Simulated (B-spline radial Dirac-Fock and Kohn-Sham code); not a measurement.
**K-line shifts caused by a second vacancy in U⁴⁺**

System: uranium as U⁴⁺ in the configuration [Rn] 5f2.

Input file task.json (cfg lists n, l and occupation; rrms is the nuclear radius in fm):

```json
{"items": [{
  "Z": 92,
  "q": 4,
  "cfg": [[1, 0, 2], [2, 0, 2], [2, 1, 6], [3, 0, 2], [3, 1, 6], [3, 2, 10], [4, 0, 2], [4, 1, 6], [4, 2, 10], [4, 3, 14], [5, 0, 2], [5, 1, 6], [5, 2, 10], [5, 3, 2], [6, 0, 2], [6, 1, 6]],
  "A": 238,
  "rrms": 5.8571,
  "do": ["binding", "quiet", "double"]
}]}
```

Run with: `python xray_run.py task.json out`

Method: Dirac-Fock (average of configuration) total-energy differences with a finite nucleus, the Breit interaction including its frequency dependence, and self-energy and vacuum-polarisation corrections. Computed with a radial B-spline solver. Each two-hole energy is an average over J within one jj subconfiguration, not an observable level; in light atoms, where LS coupling holds, the j-resolved values are not observed lines, and for a K spectator the Kα1 hypersatellite is nearly forbidden. No correlation.

Lines without a spectator: Kα2 (K-L2) 94643.2 eV, Kα1 (K-L3) 98424.9 eV, Kβ3 (K-M2) 110402.3 eV, Kβ1 (K-M3) 111281.3 eV. Shifts in eV with one spectator hole (a dash: not computed, or left out as unreliable):

| spectator hole | Kα2 | Kα1 | Kβ3 | Kβ1 |
| --- | --- | --- | --- | --- |
| K (1s) | +1401.2 | +1576.6 | +1835.3 | +1877.6 |
| L2 (2p1/2) | +197.8 | +287.2 | – | +495.3 |
| L3 (2p3/2) | +111.8 | +136.9 | +308.1 | – |
| M2 (3p1/2) | – | +49.4 | +83.7 | +100.5 |
| M3 (3p3/2) | +18.88 | – | +58.3 | +61.5 |
| M4 (3d3/2) | +5.35 | +2.89 | – | – |
| M5 (3d5/2) | -1.07 | +4.65 | – | – |
